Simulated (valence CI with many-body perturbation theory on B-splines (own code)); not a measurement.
# Forbidden lines of Fr XLVI

Level of theory: configuration interaction combined with many-body perturbation theory (CI+MBPT): six valence electrons over a frozen Dirac-Fock core [Kr], a basis of 7 s, 7 p, 8 d, 6 f, 4 g, 1 h functions for each j, with the one-electron correlation potential Σ1 (screened to all orders), the two-electron term Σ2, the three-electron term Σ3, Breit, model QED; selected single and double excitations, second order for the rest, scaled by the run's own slope (own B-spline code, finite nucleus).

The last digits are not significant, and no measured levels were compared; by estimate large intervals hold to a few tenths of a per cent, small ones and those within an open d or f shell to about a per cent. Among the levels kept, up to 690 cm⁻¹ of a level comes from second order outside the variational space, and about a tenth of that is noise between levels of different J, which matters for small intervals. The list stops below the first excitations out of the core. Only levels of the ground parity were solved; by the run's estimate the other parity begins above the list, which can be wrong where configurations are misplaced.

Lines 1 to 50 of 108 in falling wavelength, among levels below 167.32 eV, chosen from the decays that carry over 1 % of a level's rate. Wavelengths and rates use the calculated energies. Electric multipoles are in the length gauge with retardation, E1 and E2 with the static RPA response of the core. M1 uses the relativistic operator with retardation. Weak lines are less certain than strong ones. Lines between different terms over intervals too small for the method are left out, as are lines whose strength nearly cancels. The highest levels of a list are the least certain.

Levels are named by their leading jj configuration (3d3/2^4 stands for four electrons in 3d with j = 3/2), which in mixed levels can hold well under half, so a name can repeat and another be missing. Letters in brackets count levels of one name in rising energy.

```
λ vac (Å)                      Upper                      Lower  Type   A (s⁻¹)  Branch %
     3475      (4d3/2^4 4d5/2^2) J=2      (4d3/2^4 4d5/2^2) J=4    E2  6.33e-03     100.0
     1839  (4d3/2^3 4d5/2^3) J=4 [b]  (4d3/2^3 4d5/2^3) J=3 [b]    M1  3.13e+02       2.0
     1801  (4d3/2^3 4d5/2^3) J=2 [b]  (4d3/2^3 4d5/2^3) J=3 [b]    M1  9.65e+02       1.3
     1378      (4d3/2^4 4d5/2^2) J=0      (4d3/2^4 4d5/2^2) J=2    E2  2.41e+00     100.0
     1240      (4d3/2^3 4d5/2^3) J=0  (4d3/2^3 4d5/2^3) J=1 [a]    M1  6.34e+03      69.2
     1168  (4d3/2^3 4d5/2^3) J=4 [b]      (4d3/2^3 4d5/2^3) J=5    M1  7.06e+02       4.5
    988.0  (4d3/2^3 4d5/2^3) J=1 [b]  (4d3/2^3 4d5/2^3) J=1 [a]    M1  3.38e+03       1.0
    844.0  (4d3/2^3 4d5/2^3) J=4 [b]  (4d3/2^3 4d5/2^3) J=4 [a]    M1  2.02e+03      12.9
    800.1  (4d3/2^3 4d5/2^3) J=2 [b]  (4d3/2^3 4d5/2^3) J=3 [a]    M1  4.76e+03       6.5
    476.0  (4d3/2^2 4d5/2^4) J=0 [b]      (4d3/2^2 4d5/2^4) J=1    M1  2.28e+04       2.6
    448.9  (4d3/2^2 4d5/2^4) J=0 [a]  (4d3/2^3 4d5/2^3) J=1 [b]    M1  4.53e+04       2.5
    443.4  (4d3/2^3 4d5/2^3) J=1 [a]      (4d3/2^4 4d5/2^2) J=0    M1  9.81e+04      11.5
    428.1  (4d3/2^2 4d5/2^4) J=4 [a]  (4d3/2^3 4d5/2^3) J=4 [b]    M1  1.68e+04       1.3
    421.2  (4d3/2^2 4d5/2^4) J=3 [a]  (4d3/2^3 4d5/2^3) J=3 [c]    M1  1.50e+04       1.3
    414.3  (4d3/2^2 4d5/2^4) J=3 [a]  (4d3/2^3 4d5/2^3) J=2 [b]    M1  3.37e+04       2.8
    397.3      (4d3/2^2 4d5/2^4) J=5  (4d3/2^3 4d5/2^3) J=4 [b]    M1  9.33e+04      12.7
    381.5  (4d3/2^2 4d5/2^4) J=2 [a]  (4d3/2^3 4d5/2^3) J=3 [b]    M1  1.71e+04       1.1
    365.4  (4d3/2^2 4d5/2^4) J=3 [b]  (4d3/2^3 4d5/2^3) J=2 [b]    M1  2.87e+04       3.5
    363.8  (4d3/2^2 4d5/2^4) J=3 [b]  (4d3/2^3 4d5/2^3) J=4 [b]    M1  1.61e+05      19.6
    359.8      (4d3/2^2 4d5/2^4) J=1  (4d3/2^3 4d5/2^3) J=2 [b]    M1  1.42e+05      14.0
    358.0  (4d3/2^3 4d5/2^3) J=3 [a]      (4d3/2^4 4d5/2^2) J=2    M1  1.95e+05      26.0
    353.4      (4d3/2^2 4d5/2^4) J=1  (4d3/2^3 4d5/2^3) J=1 [b]    M1  1.54e+05      15.3
    348.4        (4d3/2 4d5/2^5) J=3  (4d3/2^2 4d5/2^4) J=4 [c]    M1  1.67e+05      10.4
    347.9  (4d3/2^2 4d5/2^4) J=4 [b]  (4d3/2^3 4d5/2^3) J=3 [c]    M1  2.92e+04       4.7
    347.2  (4d3/2^2 4d5/2^4) J=4 [a]  (4d3/2^3 4d5/2^3) J=3 [b]    M1  4.59e+04       3.6
    341.8  (4d3/2^2 4d5/2^4) J=4 [b]  (4d3/2^3 4d5/2^3) J=4 [b]    M1  7.80e+03       1.2
    339.9  (4d3/2^2 4d5/2^4) J=2 [b]  (4d3/2^3 4d5/2^3) J=2 [b]    M1  2.36e+04       3.3
    336.9        (4d3/2 4d5/2^5) J=2  (4d3/2^2 4d5/2^4) J=2 [c]    M1  1.05e+05       6.2
    336.8  (4d3/2^2 4d5/2^4) J=3 [a]  (4d3/2^3 4d5/2^3) J=3 [b]    M1  5.95e+04       5.0
    335.4  (4d3/2^3 4d5/2^3) J=1 [a]      (4d3/2^4 4d5/2^2) J=2    M1  7.56e+05      88.5
    334.3  (4d3/2^2 4d5/2^4) J=2 [b]  (4d3/2^3 4d5/2^3) J=1 [b]    M1  1.16e+04       1.6
    329.5      (4d3/2^2 4d5/2^4) J=1      (4d3/2^3 4d5/2^3) J=0    M1  1.95e+05      19.3
    329.3  (4d3/2^2 4d5/2^4) J=3 [a]  (4d3/2^3 4d5/2^3) J=2 [a]    M1  1.62e+05      13.6
    327.9        (4d3/2 4d5/2^5) J=3  (4d3/2^2 4d5/2^4) J=2 [c]    M1  2.72e+05      17.0
    324.5  (4d3/2^3 4d5/2^3) J=3 [a]      (4d3/2^4 4d5/2^2) J=4    M1  5.54e+05      74.0
    319.7  (4d3/2^2 4d5/2^4) J=2 [a]  (4d3/2^3 4d5/2^3) J=1 [a]    M1  3.67e+05      23.0
    319.0  (4d3/2^3 4d5/2^3) J=4 [a]      (4d3/2^4 4d5/2^2) J=4    M1  6.73e+05     100.0
    313.3  (4d3/2^2 4d5/2^4) J=4 [a]      (4d3/2^3 4d5/2^3) J=5    M1  1.81e+05      14.2
    308.7  (4d3/2^2 4d5/2^4) J=0 [a]  (4d3/2^3 4d5/2^3) J=1 [a]    M1  1.73e+06      97.4
    306.0  (4d3/2^3 4d5/2^3) J=1 [b]      (4d3/2^4 4d5/2^2) J=0    M1  2.99e+05      90.4
    303.7  (4d3/2^2 4d5/2^4) J=3 [b]  (4d3/2^3 4d5/2^3) J=3 [b]    M1  3.31e+05      40.3
    301.6  (4d3/2^2 4d5/2^4) J=2 [a]  (4d3/2^3 4d5/2^3) J=3 [a]    M1  1.19e+06      74.6
    299.0      (4d3/2^2 4d5/2^4) J=5      (4d3/2^3 4d5/2^3) J=6    M1  3.97e+05      53.9
    298.1  (4d3/2^2 4d5/2^4) J=2 [c]  (4d3/2^3 4d5/2^3) J=3 [c]    M1  3.40e+05      30.6
    297.6  (4d3/2^2 4d5/2^4) J=3 [b]  (4d3/2^3 4d5/2^3) J=2 [a]    M1  2.19e+05      26.6
    296.5      (4d3/2^2 4d5/2^4) J=5      (4d3/2^3 4d5/2^3) J=5    M1  2.03e+05      27.6
    294.7  (4d3/2^2 4d5/2^4) J=2 [c]  (4d3/2^3 4d5/2^3) J=2 [b]    M1  3.91e+05      35.1
    293.9      (4d3/2^2 4d5/2^4) J=1  (4d3/2^3 4d5/2^3) J=2 [a]    M1  1.39e+05      13.8
    292.4        (4d3/2 4d5/2^5) J=2  (4d3/2^2 4d5/2^4) J=2 [b]    M1  2.64e+05      15.6
    292.4  (4d3/2^3 4d5/2^3) J=2 [a]      (4d3/2^4 4d5/2^2) J=2    M1  4.45e+05      99.8
```

The calculation behind this needed 19 min of wall time on one thread of Intel Xeon at 2.3 GHz. The host was shared with other jobs.
